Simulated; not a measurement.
Values are calculated unless marked as measured or tabulated.
Removal energies from neutral darmstadtium, [Rn] 5f14 6d8 7s2, by Delta-SCF beside the eigenvalue of the level emptied. Code: a radial shooting solver on a logarithmic mesh with Libxc functionals. Model: scalar-relativistic Kohn-Sham, LDA (Slater exchange, Perdew-Wang correlation), spin-polarised, spherical densities, finite nucleus; Fermi nuclear charge, rms radius of each element as measured or else 0.836 A^(1/3) + 0.57 fm. Open shells are filled with parallel spins first.

| removed from | final configuration | Delta-SCF (eV) | -eigenvalue (eV) |
|---|---|---|---|
| 6d | [Rn] 5f14 6d7 7s2 | 10.954 | 6.361 |
| 7s | [Rn] 5f14 6d8 7s1 | 12.087 | 8.372 |
| 6p | [Hg] 5f14 6p5 6d8 7s2 | 59.636 | 53.967 |
| 5f | [Rn] 5f13 6d8 7s2 | 65.510 | 57.255 |

Time and hardware: 5 timed runs behind this took 0.45 to 0.48 s of wall time each (median 0.46 s), on one thread (processor not recorded).
